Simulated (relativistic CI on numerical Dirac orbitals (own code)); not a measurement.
Radial parameters of Po77+

These numbers are calculated, not measured: Dirac-Coulomb-Breit CI, KLI orbitals optimised for each configuration, model QED (radiative potential, 1s self-energy scaled to tabulated hydrogen-like ionisation energies), unscaled Slater integrals (own radial code, finite nucleus).

Slater integrals F^k, G^k are unscaled and averaged over j, outside the closed core 1s2; ζ comes from projecting the Hamiltonian with its Breit term on Σ l·s of the shell.

- 2s²2p³: F^2(2p,2p) = 1.6313e+06, ζ(2p) = 1.3869e+07 cm⁻¹; <r>(2p) = 0.05693, <r^2>(2p) = 0.003977 (bohr units).
- 2s2p⁴: F^2(2p,2p) = 1.6301e+06, G^1(2s,2p) = 1.7864e+06, ζ(2p) = 1.3847e+07 cm⁻¹; <r>(2s) = 0.06294, <r^2>(2s) = 0.004741, <r>(2p) = 0.05697, <r^2>(2p) = 0.003983 (bohr units).
- 2p⁵: ζ(2p) = 1.3826e+07 cm⁻¹; <r>(2p) = 0.05703, <r^2>(2p) = 0.003992 (bohr units).

Averages of the first 10 configurations, taken without configuration mixing, which lowers the lowest level and can move excited configurations by several eV; other configurations of the list can lie among them:

```csv
Configuration,Parity,States,Average energy above the lowest level (eV)
2s²2p³,odd,20,2568.6
2s2p⁴,even,30,4739.7
2p⁵,odd,6,6984.5
2s²2p²3s,even,30,14777.9
2p⁴3s,even,30,19115.2
2s²2p²3p,odd,90,15416.5
2p⁴3p,odd,90,19738.6
2p⁴3d,even,150,20216.9
2s²2p²3d,even,150,15894.4
2s2p³3s,odd,80,16909.4
```

The run behind this took 0.75 s of wall time on one thread (processor not recorded).
